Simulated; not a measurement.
Reaction (cleavage of the Si–B bond): `[SiH3]B[CH2][SnH3]` + `NC(=O)S` → `O=C(S)N[SiH3]` + `B[CH2][SnH3]`

Program: an electronic-structure code. Geometries: PBE0-D4/def2-TZVP. ΔE: electronic, gas phase. CBS: MP2 limit from def2 TZ/QZ plus the TZ coupled-cluster correction, frozen cores. DFT in def2-TZVPP. def2 core potentials past Kr. For Sn outer-core shells are correlated without core-valence functions, which leaves a few kJ/mol of doubt a bond. One conformer a species, not always the lowest.

```
  level  ΔE (kJ/mol)
ωB97X-V        -62.5
   PBE0        -51.5
```

Task: What does CCSD(T)/CBS give? (Best estimate.)

Result: Computed: -64.1 kJ/mol. The listed levels differ from it by 1.6, 12.6 kJ/mol.

Largest T1 diagnostic among the species: 0.015.

In def2-TZVPP, CCSD(T) changes the Hartree–Fock value by +17.8 kJ/mol (the triples alone add +2.1 kJ/mol) and MP2 changes it by +11.7 kJ/mol. From PBE to PBE0 (25 % exact exchange), in def2-TZVPP and without D4, ΔE moves by −5.8 kJ/mol.

CCSD(T)/CBS has its own doubt, a few kJ/mol and more with outer-core shells, so smaller differences from it don't rank the levels.

Wall-clock times of runs on species here (7 to 13 atoms): PBE0-D4/def2-TZVPP single point (4 runs), 2.1 to 3.3 s each; PBE0-D4/def2-TZVP vibrational analysis (3 runs), 62 s to 3.9 min each. They ran on 2 to 4 threads of various Arm Neoverse and Intel Xeon processors (where recorded). Some hosts were shared, so the times are rough. The program was a development build.
